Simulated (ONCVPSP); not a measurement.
# Transferability test, ONCV potential for plutonium (Pu)

| Quantity | Value |
| --- | --- |
| Element | Pu (Z = 94) |
| Generator | ONCVPSP 4.0.1 |
| Type | optimised norm-conserving Vanderbilt (ONCV) |
| Functional | PBE |
| Relativity | scalar-relativistic |
| Frozen core | [Xe] 4f14 5d10 |
| Valence charge | 16 |
| Reference configuration | 5f6 6s2 6p6 7s1 (charge +1) |
| Partial waves | 6s+7s: rc 1.95 bohr, ncon 3, nbas 7, qcut 5.4 1/bohr, 2 projectors; 6p: rc 1.85 bohr, ncon 3, nbas 6, qcut 3.8 1/bohr, 3 projectors, debl 2.9 Ha; d scattering state at 0.17 Ha: rc 1.90 bohr, ncon 4, nbas 8, qcut 5.3 1/bohr, 1 projector; 5f: rc 1.65 bohr, ncon 4, nbas 9, qcut 10.4 1/bohr, 1 projector |
| Local potential | polynomial inside 1.50 bohr (lpopt 2, dvloc0 0 Ha) |
| Core correction | polynomial model core, fcfact 0.2 |

In the d channel the program set the typed energies aside and used 0.050 Ha.

Energies are relative to the spin-unpolarised reference configuration 5f6 6s2 6p6 7s1; without spin polarisation the order of configurations can differ from experiment.

```csv
valence configuration,charge,ΔE all-electron (eV),error AE − PS (meV)
5f6 6s2 6p6 7s2,0,-6.329,+4.4
5f6 6s2 6p6 7s0,+2,11.720,-8.1
5f5 6s2 6p6 7s0,+3,33.383,+22
5f6 6s2 6p6 7s1.5,+0.5,-3.798,+3.2
```

Levels in the configuration 5f5 6s2 6p6 7s0:

```
level  all-electron (eV)  pseudo (eV)
   5f            -28.343      -28.363
   6s            -75.377      -75.459
   6p            -47.715      -47.736
```

Note: no bound ghost flagged; GHOST(+) flagged for s at 121.6 eV.

Cost: the ONCVPSP run behind this took 4.8 s of wall time on one thread (processor not recorded).
